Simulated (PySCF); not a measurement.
## A series of related compounds

GIAO PBE0/pcSseg-1 with x2c-TZVPall-2c (s decontracted) on the heavy atoms, X2C, PBE0-D3(BJ)/def2-SVP geometries, gas phase, PySCF. M is the heaviest atom of each compound, L the lightest kind of atom bonded to it; the spin change is spin–orbit less spin-free X2C; one conformer each, equivalent atoms averaged; a dash stands where the basis or a missing run makes a value unusable.

Known, with spin–orbit coupling:
| compound | M | σ(M), ppm | δ(M), ppm (reference) | L | σ(L), ppm | spin change at L, ppm | size of Vzz(M), au |
| --- | --- | --- | --- | --- | --- | --- | --- |
| trans-PdMe(PF3)2(CN) | Pd | 1710 | -3551 (PdCl6(2-)) | C | 200.9 | +9.9 | 1.89 |

Problem. Fill in the table for: trans-PdMe(PF3)2Cl.

Solution. 
| compound | M | σ(M), ppm | δ(M), ppm (reference) | L | σ(L), ppm | spin change at L, ppm | size of Vzz(M), au |
| --- | --- | --- | --- | --- | --- | --- | --- |
| trans-PdMe(PF3)2Cl | Pd | 1588 | -3430 (PdCl6(2-)) | C | 192.7 | +12.8 | 0.46 |

Timing: 4 timed runs behind this (inputs of 14 to 15 atoms) took 3.9 to 19 min of wall time each, on one thread of Arm Neoverse V1 or Arm Neoverse V2. The hosts were shared with other jobs, which can slow a run.
